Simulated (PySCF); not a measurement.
Bonds: W1-S2 2.634 Å, W1-C5 1.980 Å, W1-C7 2.065 Å, W1-C9 2.052 Å, W1-C11 2.065 Å, W1-C13 2.052 Å, S2-C3 1.677 Å, C3-N4 1.170 Å, C5-O6 1.162 Å, C7-O8 1.147 Å, C9-O10 1.151 Å, C11-O12 1.147 Å, C13-O14 1.151 Å.

Total charge -1.

Geometry: PBE0-D3(BJ)/def2-SVP; GIAO shifts from PySCF, gas phase, scalar relativity only through the core potential, averaged over equivalent atoms.

At PBE0/pcSseg-1 (def2-TZVP on W) (268 basis functions, 2.1 min wall time on 1 thread of an Arm Neoverse V1, shared host):
```tsv
atoms	δ (ppm)
S2	-327.7
C5	224.4
C7/C9/C11/C13	217.2
C3	131.4
N4	283.4
O8/O10/O12/O14	401.8
O6	400.7
```

References, each an isolated molecule treated in the same way: 33S (495.66 ppm) against CS2; 13C (184.41 ppm) vs TMS; 15N (265.67 ppm) vs NH3; 17O (334.56 ppm) vs H2O.

Estimate the result of repeating the calculation with B3LYP/pcSseg-1 (def2-TZVP on W).

Results:


```
         atoms  δ at B3LYP/pcSseg-1 (def2-TZVP on W)  change
            S2                                -315.5   +12.2
            C5                                 225.5    +1.1
 C7/C9/C11/C13                                 217.0    -0.2
            C3                                 130.5    -0.9
            N4                                 285.5    +2.1
O8/O10/O12/O14                                 402.4    +0.6
            O6                                 403.8    +3.1
```

Scale: 33S (σ = 485.41 ppm) against CS2; 13C (σ = 179.24 ppm) against TMS; NH3 for 15N (σ = 263.54 ppm); 17O (σ = 334.04 ppm) vs H2O (reference shieldings calculated alike).

The largest change is at S2 (sulfur bonded to C, W). Cost: 268 basis functions, 87 s wall time on 1 thread of an Arm Neoverse V1, shared host. The order of the carbon signals is the same at both levels.

W is described by an effective core potential, so it has no shielding of its own here; spin–orbit effects on the atoms bonded to it, which can be large, are absent, and the values of these neighbours are rough. Unscaled 17O shifts of doubly bonded oxygen tend to come out too high, by tens of ppm or more. Experimental scales use liquid or dissolved standards, which lie at an offset from isolated NH3 (liquid NH3: subtract about 20 ppm) and H2O (liquid H2O: subtract about 36 ppm). Unscaled 15N shifts of sp2 nitrogen come out 20 to 40 ppm too high even then.
